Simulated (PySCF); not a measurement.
## Structure from NMR data

Molecular formula: C₆H₁₄Si₃. Simulated spectra:

¹H NMR (600 MHz, computed): δ 4.75 (m, 1H), 4.64 (m, 1H), 4.53 (m, 1H), 4.48 (m, 1H), 4.48 (m, 1H), 4.47 (m, 1H), 1.70 (d, 3H), 1.38 (m, 1H), 1.35 (m, 1H), 0.56 (m, 1H), 0.31 (m, 1H), -0.38 (m, 1H).

¹³C{¹H} NMR (computed): δ 90.7, 73.0, 16.7, 3.8, -2.5, -14.3.

PySCF 2.14.0 with density-fitted response routines calculation with PBE0/pcSseg-1 with gauge-including orbitals and GFN2-xTB structure; gas phase, no relativistic terms, one conformer, one averaged value for each set of equivalent atoms.

Scale: ¹H (σ = 31.72 ppm) and ¹³C (σ = 186.93 ppm) vs TMS (reference shieldings calculated alike).

Question: Choose the structure that fits.
A. [SiH3]C1([SiH3])[SiH2]C=C1C1CC1
B. C#C[C@@H]1[SiH2]C[SiH2][C@H](C)[SiH2]1
C. C[SiH2]C#C[C@@H]1[SiH2]C[Si@@H]1C

Answer: B. 

- Rings plus π bonds: 3 (1 ring in the answer).
- 6 carbon signals for 6 carbons: no two carbons are equivalent.
- Carbon types of the structure: 1 × C, 3 × CH, 1 × CH2, 1 × CH3, leaving 6 H on heteroatoms.
- δC 90.7: alkyne carbon; sp carbons lie upfield of alkene carbons because the cylindrical π system leaves one tensor component strongly shielded.
- δC 73.0: terminal alkyne carbon; the triple bond shields along its axis, which puts it between sp3 and sp2 carbons.
- δC 3.8: sp3 CH bonded to 2 Si; an electropositive neighbour leaves it electron-rich and shielded.
- δC -2.5: propargylic sp3 CH bonded to 2 Si; an electropositive neighbour leaves it electron-rich and shielded.
- δC -14.3: sp3 CH2 bonded to 2 Si; an electropositive neighbour leaves it electron-rich and shielded.

The others: C[SiH2]C#C[C@@H]1[SiH2]C[Si@@H]1C would give 10 signals for carbon-bound and other non-exchanging H, not 12; [SiH3]C1([SiH3])[SiH2]C=C1C1CC1 would give 5 carbon signals, not 6.

Shifts are as computed. Against solution values, carbons near 30 ppm lie about +3 ppm off and those near 130 ppm about +5 ppm. Of 1309 compounds with measured shifts, 239 miss one by over three times the rms of a fit or turn the order of signals round; such compounds aren't used in these exercises. No couplings were computed; multiplicities are counted from neighbouring protons, with m where these are inequivalent, close in shift, in a saturated or five-membered ring or joined by F or P, and br s for small geminal =CH2 splittings.

Time and hardware: 3 timed runs behind this (PBE0/pcSseg-1 NMR shielding; inputs of 23 atoms) took 1.9 min of wall time each, on one thread of Arm Neoverse N1. The hosts were shared, so the times are rough.
